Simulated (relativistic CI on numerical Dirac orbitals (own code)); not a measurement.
One change at a time: Ds LXXXIX

Base calculation: Dirac-Coulomb-Breit CI, KLI orbitals optimised for each configuration, model QED, unscaled Slater integrals.

Configuration list (outside the closed core [Ne]): 3s2 3p6 3d4, 3s2 3p5 3d5, 3s2 3p4 3d6, 3s 3p6 3d5, 3p6 3d6, 3s 3p5 3d6, 3s2 3p6 3d3 4s, 3s2 3p6 3d3 4p, 3s2 3p4 3d5 4s, 3s2 3p6 3d3 4d, 3s2 3p5 3d4 4s, 3s2 3p6 3d3 4f, 3s2 3p4 3d5 4p, 3s2 3p6 3d2 4s2, 3s2 3p5 3d4 4p, 3s2 3p6 3d2 4s 4p, 3s2 3p6 3d2 4s 4d, 3s2 3p6 3d3 5s, 3s2 3p6 3d2 4p2, 3s2 3p5 3d3 4s2, 3s 3p6 3d4 4s, 3s2 3p6 3d3 5p, 3s2 3p6 3d2 4p 4d, 3s2 3p5 3d3 4s 4p, 3s2 3p6 3d3 5d, 3s2 3p6 3d3 5g, 3p6 3d5 4s. Levels of other configurations are missing.

Variants: (1) QED terms removed; (2) only the first configuration. Shifts of the energy above 3s2 3p6 3d4 3P_0, in eV, for the lowest level and the first level of each name with at least 55 % of one term (blank where a level changes its place among those of its configuration and J or its character, or is not in the variant):

```
            Level     Base   Δ(1)   Δ(2)
 3s2 3p6 3d4 3P_0     0.00   0.00   0.00
 3s2 3p6 3d4 5D_2   910.98  -1.82  -2.39
 3s2 3p6 3d4 5D_0   913.49  -1.82  -1.83
 3s2 3p6 3d4 3H_5   921.33  -1.83  -3.02
 3s2 3p6 3d4 1I_6   923.53  -1.83  -3.35
 3s2 3p6 3d4 3F_4   973.55  -1.82  -1.52
 3s2 3p6 3d4 1S_0  1032.52  -1.81  +0.72
 3s2 3p6 3d4 3H_6  1387.92  -2.74  -3.75
 3s2 3p6 3d4 3G_5  1389.56  -2.74  -3.25
 3s2 3p6 3d4 3P_1  1438.00  -2.72  -1.36
3s2 3p5 3d5 3P°_0  1499.40  +3.54
```

At this charge energies of transitions that change n are usually good to better than 1 %, and those within a shell (Δn = 0) to a few per cent.

Ionisation energy from the two ground configurations alone: base 13501.7 eV. The NIST ASD value (theoretical) is 13500 eV.

LS names give the leading component of a level, which can be under half, so a name can repeat, a term be missing and a line seem to break the LS rules.

Time and hardware: 3 timed runs behind this took 0.04 to 16 s of wall time each, on one thread (processor not recorded).
